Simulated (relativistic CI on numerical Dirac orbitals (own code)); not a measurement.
Slater and spin-orbit integrals, Hs31+

These numbers are calculated, not measured: Dirac-Coulomb-Breit CI, separate exchange-only KLI orbitals for each configuration, a model potential for QED, unscaled Slater integrals (own radial code, finite nucleus).

Slater integrals F^k, G^k are unscaled and averaged over j, outside the closed core [Kr] 4d10 4f14; ζ comes from projecting the Hamiltonian with its Breit term on Σ l·s of the shell.

- 5s2 5p6 5d9: ζ(5d) = 94248 cm⁻¹; <r>(5d) = 0.5764, <r^2>(5d) = 0.3738 (bohr units).
- 5s2 5p6 5d8 5f: F^2(5d,5d) = 180250, F^4(5d,5d) = 124770, ζ(5d) = 94481, F^2(5d,5f) = 171050, F^4(5d,5f) = 117100, G^1(5d,5f) = 211370, G^3(5d,5f) = 136230, G^5(5d,5f) = 99801, ζ(5f) = 16418 cm⁻¹; <r>(5d) = 0.5761, <r^2>(5d) = 0.3734, <r>(5f) = 0.6175, <r^2>(5f) = 0.4324 (bohr units).
- 5s2 5p5 5d10: ζ(5p) = 981980 cm⁻¹; <r>(5p) = 0.5247, <r^2>(5p) = 0.3092 (bohr units).

(1) Give the Racah parameters of the d shell in 5s2 5p6 5d8 5f.

Averages of the first 10 configurations, taken without configuration mixing, which lowers the lowest level and can move excited configurations by several eV; other configurations of the list can lie among them:

```json
{"Configuration": "5s2 5p6 5d9", "Parity": "even", "States": "10", "Average energy above the lowest level (eV)": "13.2"}
{"Configuration": "5s2 5p6 5d8 5f", "Parity": "odd", "States": "630", "Average energy above the lowest level (eV)": "216.6"}
{"Configuration": "5s2 5p5 5d10", "Parity": "odd", "States": "6", "Average energy above the lowest level (eV)": "256.3"}
{"Configuration": "5s2 5p6 5d8 6s", "Parity": "even", "States": "90", "Average energy above the lowest level (eV)": "236.1"}
{"Configuration": "5s2 5p6 5d8 5g", "Parity": "even", "States": "810", "Average energy above the lowest level (eV)": "411.7"}
{"Configuration": "5s2 5p5 5d9 5f", "Parity": "even", "States": "840", "Average energy above the lowest level (eV)": "458.1"}
{"Configuration": "5s 5p6 5d10", "Parity": "even", "States": "2", "Average energy above the lowest level (eV)": "484.7"}
{"Configuration": "5s2 5p6 5d8 6p", "Parity": "odd", "States": "270", "Average energy above the lowest level (eV)": "331.7"}
{"Configuration": "5s2 5p6 5d7 5f 6s", "Parity": "odd", "States": "3360", "Average energy above the lowest level (eV)": "440.9"}
{"Configuration": "5s2 5p5 5d9 5g", "Parity": "odd", "States": "1080", "Average energy above the lowest level (eV)": "653.5"}
```

## Answers

(1) B = F²/49 − 5F⁴/441 = 2264 cm⁻¹ and C = 35F⁴/441 = 9903 cm⁻¹.

Run time: the calculation behind this took 3.2 s on one thread of Arm Neoverse V1. The host was shared, so the time is rough.
